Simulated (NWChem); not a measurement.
System: AlNH₆O; SMILES of its parts N.[OH][AlH2]

```xyz
9

Al    -0.7077     0.2663     0.0000
H     -1.5209     0.1684     1.3927
H     -1.5209     0.1684    -1.3927
O      0.8045     1.1803     0.0000
H      0.8350     2.1484     0.0000
N      0.4213    -1.4616     0.0000
H      0.3264    -2.0559    -0.8340
H      0.3264    -2.0559     0.8340
H      1.3684    -1.0465     0.0000
```
Atoms are numbered in this order, from 1.

Program: NWChem. Structure relaxed at the PBE-D3(BJ)/def2-SVP level.

### Question
Order these by “highest occupied level (eV)”, lowest first: TPSS/pcseg-1; TPSS/aug-pcseg-1; TPSS/def2-SVP.

### Answer
TPSS/aug-pcseg-1 (-5.95), TPSS/pcseg-1 (-5.78), TPSS/def2-SVP (-5.61)
